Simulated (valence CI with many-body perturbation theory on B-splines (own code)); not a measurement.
## Level structure of Hs LXXVIII

Method: configuration interaction combined with many-body perturbation theory (CI+MBPT): three valence electrons over a frozen Dirac-Fock core [Ar] 3d10, radial functions for each j: 11 s, 11 p, 9 d, 7 f, 5 g, 2 h, 1 i, with the one-electron correlation potential Σ1 (screened to all orders), the two-electron term Σ2, the three-electron term Σ3, Breit, model QED; selected single and double excitations, second order for the rest (own B-spline code, finite nucleus).

The last digits are not significant, and no measured levels were compared; by estimate large intervals hold to a few tenths of a per cent, small ones and those within an open d or f shell to about a per cent.

Levels 1 to 45 of 71, with energies above the lowest level, (4s^2 4p1/2) J=1/2. "Leading %" is the weight of the configuration and term that name the level; weights of strongly mixed levels are sums over their largest components and can fall short. In the jj column 3d3/2^4 stands for four electrons in 3d with j = 3/2. Lifetimes count E1, E2, E3, M1 and M2 decay at the calculated energies, and are blank where another channel may lead or the interval is too uncertain; long ones can be off by a factor of two.

| No. | Configuration | Term | J | E (Ry) | Leading % | Leading jj | Lifetime |
| --- | --- | --- | --- | --- | --- | --- | --- |
| 1 | 4s2 4p | 2P° | 1/2 | 0.00 | 100 | 4s^2 4p1/2 (100 %) |  |
| 2 | 4s 4p2 | 4P | 1/2 | 14.64 | 47 | 4s 4p1/2^2 (100 %) | 8.77 ps |
| 3 | 4s2 4p | 2P° | 3/2 | 57.16 | 100 | 4s^2 4p3/2 (100 %) | 166 ps |
| 4 | 4s 4p2 | 4P | 3/2 | 69.94 | 87 | 4s 4p1/2 4p3/2 (100 %) | 3.82 ps |
| 5 | 4s 4p2 | 2D | 5/2 | 71.07 | 65 | 4s 4p1/2 4p3/2 (99 %) | 20.2 ps |
| 6 | 4s 4p2 | 2D | 3/2 | 72.45 | 54 | 4s 4p1/2 4p3/2 (95 %) | 74.5 fs |
| 7 | 4s 4p2 | 2P | 1/2 | 72.68 | 68 | 4s 4p1/2 4p3/2 (100 %) | 42.8 fs |
| 8 | 4s2 4d | 2D | 3/2 | 78.64 | 95 | 4s^2 4d3/2 (95 %) | 33.2 fs |
| 9 | 4p3 | 2P° | 3/2 | 87.02 | 46 | 4p1/2^2 4p3/2 (94 %) | 108 fs |
| 10 | 4s2 4d | 2D | 5/2 | 89.02 | 99 | 4s^2 4d5/2 (99 %) | 519 fs |
| 11 | 4s 4p 4d | 4F° | 3/2 | 90.31 | 75 | 4s 4p1/2 4d3/2 (98 %) | 1.02 ps |
| 12 | 4s 4p 4d | 4F° | 5/2 | 91.42 | 38 | 4s 4p1/2 4d3/2 (99 %) | 7.83 ps |
| 13 | 4s 4p 4d | 4D° | 1/2 | 93.05 | 53 | 4s 4p1/2 4d3/2 (100 %) | 36.3 fs |
| 14 | 4s 4p 4d | 2P° | 3/2 | 93.41 | 32 | 4s 4p1/2 4d3/2 (96 %) | 29.3 fs |
| 15 | 4s 4p 4d | 4P° | 5/2 | 101.93 | 38 | 4s 4p1/2 4d5/2 (100 %) | 538 fs |
| 16 | 4s 4p 4d | 2F° | 7/2 | 102.84 | 41 | 4s 4p1/2 4d5/2 (99 %) | 616 fs |
| 17 | 4s 4p 4d | 2F° | 5/2 | 103.56 | 50 | 4s 4p1/2 4d5/2 (99 %) | 559 fs |
| 18 | 4s 4p 4d | 2P° | 3/2 | 103.74 | 40 | 4s 4p1/2 4d5/2 (98 %) | 357 fs |
| 19 | 4p2 4d | 2D | 3/2 | 107.01 | 43 | 4p1/2^2 4d3/2 (99 %) | 2.55 ps |
| 20 | 4s2 4f | 2F° | 5/2 | 110.48 | 99 | 4s^2 4f5/2 (99 %) | 823 fs |
| 21 | 4s2 4f | 2F° | 7/2 | 113.93 | 99 | 4s^2 4f7/2 (99 %) | 1.44 ps |
| 22 | 4p2 4d | 2D | 5/2 | 118.48 | 36 | 4p1/2^2 4d5/2 (97 %) | 549 fs |
| 23 | 4s 4p 4f | 4G | 5/2 | 123.22 | 66 | 4s 4p1/2 4f5/2 (99 %) | 713 fs |
| 24 | 4s 4p 4f | 4G | 7/2 | 124.19 | 37 | 4s 4p1/2 4f5/2 (99 %) | 777 fs |
| 25 | 4s 4p 4f | 2D | 5/2 | 124.72 | 30 | 4s 4p1/2 4f5/2 (97 %) | 735 fs |
| 26 | 4s 4p 4f | 4F | 3/2 | 124.79 | 47 | 4s 4p1/2 4f5/2 (99 %) | 585 fs |
| 27 | 4s 4p 4f | 4D | 7/2 | 126.91 | 39 | 4s 4p1/2 4f7/2 (100 %) | 1.57 ps |
| 28 | 4s 4p2 | 4P | 5/2 | 127.73 | 63 | 4s 4p3/2^2 (97 %) | 174 fs |
| 29 | 4s 4p 4f | 2G | 9/2 | 127.88 | 42 | 4s 4p1/2 4f7/2 (100 %) | 1.70 ps |
| 30 | 4s 4p 4f | 2G | 7/2 | 128.18 | 44 | 4s 4p1/2 4f7/2 (99 %) | 1.45 ps |
| 31 | 4s 4p 4f | 2D | 5/2 | 128.39 | 42 | 4s 4p1/2 4f7/2 (96 %) | 1.11 ps |
| 32 | 4s 4p2 | 2S | 1/2 | 129.77 | 67 | 4s 4p3/2^2 (100 %) | 59.6 fs |
| 33 | 4s 4p2 | 2P | 3/2 | 130.16 | 57 | 4s 4p3/2^2 (99 %) | 29.1 fs |
| 34 | 4p2 4f | 2F° | 5/2 | 139.70 | 41 | 4p1/2^2 4f5/2 (99 %) | 553 fs |
| 35 | 4p2 4f | 2F° | 7/2 | 143.43 | 38 | 4p1/2^2 4f7/2 (100 %) | 1.16 ps |
| 36 | 4p3 | 4S° | 3/2 | 143.58 | 54 | 4p1/2 4p3/2^2 (98 %) | 32.2 fs |
| 37 | 4p3 | 2D° | 5/2 | 143.76 | 91 | 4p1/2 4p3/2^2 (91 %) | 47.4 fs |
| 38 | 4p3 | 2P° | 1/2 | 144.77 | 95 | 4p1/2 4p3/2^2 (95 %) | 39.7 fs |
| 39 | 4s 4p 4d | 4D° | 3/2 | 148.56 | 45 | 4s 4p3/2 4d3/2 (100 %) | 44.3 fs |
| 40 | 4s 4p 4d | 4P° | 1/2 | 148.59 | 82 | 4s 4p3/2 4d3/2 (99 %) | 50.0 fs |
| 41 | 4s 4p 4d | 4D° | 5/2 | 148.66 | 42 | 4s 4p3/2 4d3/2 (95 %) | 37.6 fs |
| 42 | 4s 4p 4d | 2F° | 7/2 | 149.14 | 45 | 4s 4p3/2 4d3/2 (98 %) | 49.5 fs |
| 43 | 4s 4p 4d | 2D° | 3/2 | 150.66 | 59 | 4s 4p3/2 4d3/2 (97 %) | 23.0 fs |
| 44 | 4s 4p 4d | 2F° | 5/2 | 151.13 | 64 | 4s 4p3/2 4d3/2 (97 %) | 20.3 fs |
| 45 | 4s 4p 4d | 2P° | 1/2 | 151.34 | 69 | 4s 4p3/2 4d3/2 (95 %) | 19.9 fs |

The ionisation energy to 4s2 1S_0 of the next ion comes out as 6952.5 eV (NIST: 6950 ± 120 eV (theoretical)). All 71 levels together are meant to be complete up to 176.63 Ry.

Time and hardware: the calculation behind this took 1.9 min (wall time) on one thread of Arm Neoverse V1. The host was shared with other jobs, which can slow a run.
